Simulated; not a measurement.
Cu(NCMe)Cl (C2H3ClCuN). Total charge 0; singlet. Geometry B3LYP-D4/def2-SVP.

```xyz
8

Cu    2.076    1.754    0.001
N     0.662    0.557    0.001
C    -0.223   -0.190    0.000
C    -1.333   -1.127    0.000
H    -1.313   -1.734   -0.918
H    -2.287   -0.580    0.045
H    -1.263   -1.795    0.872
Cl    3.681    3.114    0.000
```

HSE06 is defined as in plane-wave codes, on full-range PBE exchange.

Task: Estimate the orbital energies around the gap (eV) with PBE-D4/def2-TZVPD, revPBE-D4/def2-TZVP, PBE0-D4/def2-TZVP, HSE06-D4/def2-TZVP, ωB97M-V/def2-TZVP.

Result: 
| orbital | PBE-D4/def2-TZVPD | revPBE-D4/def2-TZVP | PBE0-D4/def2-TZVP | HSE06-D4/def2-TZVP | ωB97M-V/def2-TZVP |
| --- | --- | --- | --- | --- | --- |
| HOMO−13 | -14.14 | -14.07 | -16.12 | -15.70 | -18.69 |
| HOMO−12 | -12.50 | -12.43 | -14.31 | -13.89 | -16.89 |
| HOMO−11 | -12.50 | -12.43 | -14.28 | -13.85 | -16.84 |
| HOMO−10 | -12.46 | -12.34 | -14.28 | -13.85 | -16.84 |
| HOMO−9 | -9.94 | -9.84 | -11.50 | -11.08 | -13.96 |
| HOMO−8 | -9.94 | -9.84 | -11.50 | -11.08 | -13.96 |
| HOMO−7 | -7.70 | -7.47 | -8.78 | -8.37 | -11.07 |
| HOMO−6 | -6.89 | -6.70 | -8.40 | -7.99 | -10.90 |
| HOMO−5 | -6.89 | -6.70 | -8.40 | -7.99 | -10.90 |
| HOMO−4 | -6.06 | -5.91 | -7.95 | -7.54 | -10.48 |
| HOMO−3 | -6.06 | -5.91 | -7.95 | -7.54 | -10.48 |
| HOMO−2 | -5.70 | -5.53 | -6.91 | -6.50 | -9.28 |
| HOMO−1 | -5.46 | -5.25 | -6.58 | -6.18 | -8.82 |
| HOMO | -5.46 | -5.25 | -6.58 | -6.18 | -8.82 |
| LUMO | -2.00 | -1.82 | -0.97 | -1.35 | 1.10 |
| LUMO+1 | -2.00 | -1.82 | -0.97 | -1.35 | 1.18 |
| LUMO+2 | -1.35 | -0.86 | -0.19 | -0.55 | 1.18 |
| LUMO+3 | -0.38 | 0.01 | 0.84 | 0.48 | 2.21 |
| LUMO+4 | 0.31 | 1.39 | 2.15 | 1.79 | 3.60 |
| LUMO+5 | 0.31 | 1.39 | 2.15 | 1.79 | 3.61 |

Cost: 5 timed runs behind this (inputs of 8 atoms) took 1.5 to 6.5 s of wall time each (median 2.3 s), on 4 threads of Arm Neoverse V2. For example: revPBE-D4/def2-TZVP single point, 1.5 s; PBE-D4/def2-TZVPD single point, 2.1 s; PBE0-D4/def2-TZVP single point, 2.5 s; wB97M-V/def2-TZVP single point, 6.5 s. Launch command: `dft run in.yaml --threads 4 --pin off --events-out ev --progress --plain --max-ram 3916MiB`. The times give a sense of scale, and aren't a controlled comparison. The hosts were shared with other jobs. The program was a development build.
